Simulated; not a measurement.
Reaction (substitution at a C–C bond): `C=CCCS` + `NBO` → `OBNCS` + propene

Computed with an electronic-structure code on PBE0-D4/def2-TZVP structures; ΔE is electronic, products minus reactants. CCSD(T)/CBS adds triple-zeta CCSD(T) − MP2 to the extrapolated MP2 energy (def2 sets, frozen cores). This one scheme is used for every species. Functionals use def2-TZVPP. Each species was taken in one conformer, which may not be the lowest.

```json
{"level": "PBE-D4", "ΔE (kJ/mol)": "24.4"}
{"level": "r2SCAN", "ΔE (kJ/mol)": "27.9"}
```

Question: What does CCSD(T)/CBS give? (Best estimate.)

Answer: Computed: +34.4 kJ/mol. The listed levels differ from it by -10.0, -6.5 kJ/mol.

Largest T1 diagnostic among the species: 0.012.

From PBE to PBE0 (25 % exact exchange), in def2-TZVPP and without D4, ΔE moves by +4.4 kJ/mol.

CCSD(T)/CBS has its own doubt, a few kJ/mol and more with outer-core shells, so smaller differences from it don't rank the levels.

Wall-clock times of runs on species here: CCSD(T)/def2-TZVPP single point (4 runs), 11 s to 4.1 min each. They ran on 2 to 4 threads of Arm Neoverse V1 or Arm Neoverse V2 (where recorded). Some shared hosts; development build.
